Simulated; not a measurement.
Problem. Coulomb parameter of the 4f shell of the gadolinium ion Gd+ in the model configuration [Xe] 4f7 5d1 6s1, as a second difference U = [E(n + 0.25) + E(n - 0.25) - 2 E(n)] / (0.25)^2 with all orbitals relaxed. "Bare": the charge of the atom changes with n. "Screened": the 6s shell takes up the change at fixed total charge, which measures U(4f,4f) + U(6s,6s) - 2 U(4f,6s). Method: scalar-relativistic Kohn-Sham, r2SCAN, spin-unpolarised, spherical densities, finite nucleus; meta-GGA in the generalised Kohn-Sham scheme; Fermi nuclear charge, rms radius 5.1569 fm; computed with a radial shooting solver on a logarithmic mesh with Libxc functionals. Estimate both.

Solution. U(bare) = 15.488 eV, U(screened by 6s) = 6.819 eV, against the Slater integral F0(4f,4f) = 29.494 eV with frozen orbitals.

Cost: 5 timed runs behind this took 0.12 to 0.15 s of wall time each (median 0.14 s), on one thread of Arm Neoverse V2. The hosts were shared with other jobs.
